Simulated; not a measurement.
Dispersion coefficients C6 (hartree bohr^6) between ground-configuration atoms and ions, from the Casimir-Polder integral (3/pi) of alpha_A(iw) alpha_B(iw). Method: scalar-relativistic Kohn-Sham, LDA (Slater exchange, Perdew-Wang correlation), spin-polarised, spherical densities, finite nucleus; open shells are filled with parallel spins first (spin-orbit coupling, left out, can overturn this in heavy ions); Fermi nuclear charge, rms radius of each element as measured or else 0.836 A^(1/3) + 0.57 fm; computed with a radial shooting solver on a logarithmic mesh with Libxc functionals. Response by self-consistent Sternheimer equations with the Hartree and adiabatic LDA kernel, the relativistic mass of each level held fixed and spin-orbit coupling left out. For heavy and open-shell atoms this level of theory can miss by tens of per cent.

\begin{tabular}{lrrrrrr}
C6 & Ba & Ar2+ & K & Sg+ & Eu & Os+ \\ \hline
Ba & 4453 &  &  &  &  &  \\
Ar2+ & 180.6 & 16.90 &  &  &  &  \\
K & 3701 & 127.6 & 3229 &  &  &  \\
Sg+ & 1080 & 75.80 & 798.6 & 377.8 &  &  \\
Eu & 3400 & 146.8 & 2779 & 861.7 & 2613 &  \\
Os+ & 812.5 & 58.10 & 600.3 & 287.0 & 648.9 & 218.2 \\
\end{tabular}

Static polarisabilities (bohr^3): Ba ([Xe] 6s2) 238.6, Ar2+ ([Ne] 3s2 3p4) 4.822, K ([Ar] 4s1) 255.3, Sg+ ([Rn] 5f14 6d3 7s2) 34.99, Eu ([Xe] 4f7 6s2) 168.0, Os+ ([Xe] 4f14 5d6 6s1) 26.23. The combination rule 2 Ca Cb / ((alpha_b/alpha_a) Ca + (alpha_a/alpha_b) Cb) gives 73.09 for Sg+-Ar2+, against 75.80 from the integral.

Cost: 6 timed runs behind this took 0.38 to 2.1 s of wall time each (median 1.3 s), on one thread (processor not recorded).
